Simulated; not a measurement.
Isolated molecules relaxed with PBE0-D4/def2-TZVP; ΔE leaves out vibrations. CBS: MP2 limit from def2 TZ/QZ plus the TZ coupled-cluster correction, frozen cores. This one scheme is used for every species. Functionals use def2-TZVPP. B3LYP here is the variant with VWN-RPA as its local correlation; programs differ in this. Each species was taken in one conformer, which may not be the lowest.

`C=C[SiH2]N[SiH3]` + `[OH][Al]([OH])[Cl]` → `[SiH3]N[SiH2]Cl` + `C=[CH][Al]([OH])[OH]`  (redistribution)

`C=C[SiH2]N[SiH3]`:

Z-matrix (Å, degrees):
```
Si
C 1 1.858
N 1 1.727 2 111.8
H 1 1.491 2 106.0 3 122.7
H 1 1.486 2 111.5 3 -118.2
C 2 1.331 1 122.3 3 -120.4
H 2 1.089 1 119.4 3 59.3
Si 3 1.725 1 129.5 2 -126.2
H 3 1.011 1 115.0 2 55.1
H 6 1.087 2 121.4 1 -0.1
H 6 1.087 2 122.5 1 -179.9
H 8 1.490 3 111.4 1 124.1
H 8 1.490 3 112.3 1 -115.9
H 8 1.483 3 107.6 1 4.2
```

`[OH][Al]([OH])[Cl]`:

Cartesian coordinates in Å:
```
O 0.579 1.098 -1.070
Al -0.044 -0.065 -0.029
O 0.242 0.107 1.617
Cl -1.147 -1.683 -0.765
H 0.454 1.061 -2.016
H -0.084 -0.518 2.263
```

`[SiH3]N[SiH2]Cl`:

```xyz
10

Si    0.821    1.025    0.870
N    -0.006   -0.451    0.494
Si   -0.642   -0.931   -1.018
Cl   -2.532   -0.182   -1.381
H     1.165    1.661   -0.426
H    -0.018    1.954    1.672
H     2.059    0.744    1.645
H    -0.299   -1.011    1.284
H     0.228   -0.404   -2.089
H    -0.775   -2.404   -1.051
```

`C=[CH][Al]([OH])[OH]`:

Z-matrix (Å, degrees):
```
C
C 1 1.334
H 1 1.088 2 122.3
H 1 1.088 2 122.8 3 180.0
Al 2 1.931 1 122.8 3 -0.1
H 2 1.090 1 116.7 3 -179.9
O 5 1.692 2 118.6 1 -178.3
O 5 1.696 2 123.5 1 1.6
H 7 0.956 5 122.8 2 179.9
H 8 0.954 5 125.1 2 0.1
```

**Question.** Is it downhill or uphill in electronic energy at CCSD(T)/CBS, and by how much? (Estimate.)

**Answer.** The program gave: Uphill: ΔE = +0.50 eV.

**Question.** What do these levels give: PBE-D4, B3LYP-D4, r2SCAN, CCSD/def2-TZVPP, CCSD(T)/def2-TZVPP, HF/CBS(def2)? (An estimate is asked.)

**Answer.** The program gave: PBE-D4 0.46, B3LYP-D4 0.48, r2SCAN 0.51, CCSD/def2-TZVPP 0.52, CCSD(T)/def2-TZVPP 0.51, HF/CBS(def2) 0.54 eV.

Largest T1 diagnostic among the species: 0.013.

From PBE to PBE0 (25 % exact exchange), in def2-TZVPP and without D4, ΔE moves by +0.04 eV.

Wall times of runs on species here (6 to 14 atoms): PBE-D4/def2-TZVPP single point (4 runs), 2.1 to 2.8 s each on 2 to 4 threads; PBE0-D4/def2-TZVPP single point (4 runs), 2.5 to 3.3 s each on 2 to 4 threads; B3LYP-D4/def2-TZVPP single point (4 runs), 3.6 to 5.5 s each on 2 to 4 threads; PBE0-D4/def2-TZVP relaxation (4 runs), 16 to 36 s each on 2 to 4 threads; CCSD(T)/def2-TZVPP single point (4 runs), 4.6 s to 11 min each on 2 to 4 threads, plus one NVIDIA H100 GPU for one of the runs; PBE0-D4/def2-TZVP vibrational analysis (3 runs), 94 s to 3.1 min each on 2 to 4 threads. They ran on Arm Neoverse V1 or Arm Neoverse V2 (where recorded). Some hosts and some GPUs were shared with other jobs. The program was a development build.
